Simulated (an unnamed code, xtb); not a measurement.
One start relaxed at several levels (xtb for GFN2-xTB, else the unnamed code in def2-TZVP with def2 ECPs; the unnamed code runs restricted): Pb2Cl4, start arrangement: trans-bent.

```xyz
6

Pb    -0.4512    -0.9564    -1.0067
Pb     0.4512     0.9564     1.0067
Cl    -2.4372    -2.2037    -0.1904
Cl     1.1424    -2.8532    -1.1777
Cl    -1.1424     2.8532     1.1777
Cl     2.4372     2.2037     0.1904
```
Charge 0, spin multiplicity 1.

Bonds are judged by distance (1.2 times the sum of covalent radii, 1.32 for bridging hydrogen, 1.5 where pieces are held stiffly; atoms across a flat four-ring of two O, N, S or halogen bridges, and doubly bridged s-block atoms, are not joined).

| level | first stationary point | lowering from it (kcal/mol) | final structure | point group | Cl–Pb bonds (Å) | lowest mode (cm⁻¹) | rough cost (core-s, shared machine) |
|---|---|---|---|---|---|---|---|
| GFN2-xTB | minimum | 0.0 | three-dimensional, 8 bonds (4 Cl with 2 neighbours, 2 Pb with 4 neighbours) | D4h | 2.741 | 102 | - |
| PBE0-D3(BJ) | minimum | 0.0 | three-dimensional, 8 bonds (4 Cl with 2 neighbours, 2 Pb with 4 neighbours) | D4h | 2.760 to 2.765 | 47 | 500 |

Spin–orbit coupling is left out, which matters for heavy atoms.
GFN2-xTB: Another start of this set ends 8.62 kcal/mol lower at this level (three-dimensional, 6 bonds (2 Cl with 1 neighbour, 2 Cl with 2 neighbours, 2 Pb with 3 neighbours); C2v).
PBE0-D3(BJ): Another start of this set ends 18.3 kcal/mol lower at this level (three-dimensional, 6 bonds (2 Cl with 1 neighbour, 2 Cl with 2 neighbours, 2 Pb with 3 neighbours); Cs).
